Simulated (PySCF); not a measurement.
Radial density of Fm⁵⁴⁺ (fermium, charge +54)

UHF, [Kr] 4d10, closed-shell 1S. Calculation: PySCF 2.14, in an uncontracted even-tempered set (17 s from 7.7 bohr⁻², ratio 2.5; 12 p from 10 bohr⁻², ratio 2.5; 8 d from 10 bohr⁻², ratio 2.5; 4 f from 49 bohr⁻², ratio 2.7; 3 g from 73 bohr⁻², ratio 2.7); the non-relativistic Hamiltonian (point nucleus).

```csv
r (bohr),4πr²ρ (e/bohr)
0.000303,0.7841
0.000509,2.129
0.000856,5.619
0.00144,14.15
0.00242,32.90
0.00407,67.01
0.00685,109.9
0.0115,130.4
0.0194,121.7
0.0326,161.5
0.0549,184.0
0.0923,170.3
0.155,121.9
0.261,91.12
0.439,21.80
0.739,0.1471
```

A non-relativistic calculation at this Z misses sizeable relativistic shifts. Spin-orbit coupling, which splits the p, d and f shells strongly at this Z, is absent.
